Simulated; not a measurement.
No I, 102 electrons, occupied as [Hg] 5f14 6p5.75 7s2 6d0.25 (fractional occupations, a model configuration). Method: scalar-relativistic Kohn-Sham, PBE, spin-polarised, spherical densities, finite nucleus; open shells are filled with parallel spins first (spin-orbit coupling, left out, can overturn this in heavy ions); Fermi nuclear charge, rms radius 5.9 fm (estimated from 0.836 A^(1/3) + 0.57 fm); computed with a radial shooting solver on a logarithmic mesh with Libxc functionals.

Normalised radial functions P(r) = r R(r), r in bohr:

r,6p down
0.000689,0.0018
0.0009719,0.0032
0.00136,0.0053
0.001918,0.0090
0.002685,0.0150
0.003757,0.0248
0.005299,0.0406
0.007415,0.0640
0.01046,0.0972
0.01464,0.1362
0.02065,0.1703
0.02889,0.1715
0.04043,0.1041
0.05703,-0.0506
0.0798,-0.2116
0.1126,-0.2020
0.1575,0.0741
0.2204,0.3304
0.3109,0.1011
0.4351,-0.4025
0.6137,-0.3470
0.8588,0.3664
1.202,0.9039
1.695,0.8219
2.372,0.4344
3.346,0.1351
4.682,0.0239
6.605,0.0018
9.242,0.0000
12.93,0.0000
18.24,0.0000

6p down: eigenvalue -26.462 eV, 4 radial nodes at r = 0.0517, 0.147, 0.332, 0.735 bohr, <r> = 1.56 bohr, 90 % of the charge inside 2.28 bohr.

Run time: the calculation behind this took 0.58 s of wall time on one thread (processor not recorded).
